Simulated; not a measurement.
A structure relaxed at PBE0-D4/def2-TZVP, charge 0, multiplicity 1:

```xyz
8

F     0.8279   -1.7256   -0.1016
C    -0.1453   -0.8737    0.2742
F    -0.2819   -1.0047    1.6077
Si    0.2486    0.9414   -0.2356
Cl   -1.6675   -1.4028   -0.4909
H     0.3789    0.9613   -1.7092
H    -0.8789    1.7787    0.2294
H     1.5183    1.3255    0.4262
```

Question: Give its formula and SMILES.

Answer: CH3ClF2Si, `FC(F)([SiH3])Cl`.

Question: Point group (tolerance 0.08 Å, 0.16 Å for H)?

Answer: Cs.

Question: Summarise the bond lengths by kind.

Answer: 2 × C–F 1.347 Å; 1 × C–Si 1.926 Å; 1 × C–Cl 1.784 Å; 3 × H–Si 1.479 to 1.482 Å.

All numbers were calculated with an electronic-structure code.

Wall-clock time of a run on this molecule (8 atoms): PBE0-D4/def2-TZVP relaxation, 20 s. It ran on 4 threads of Arm Neoverse V1. The host was shared with other jobs. The program was a development build.
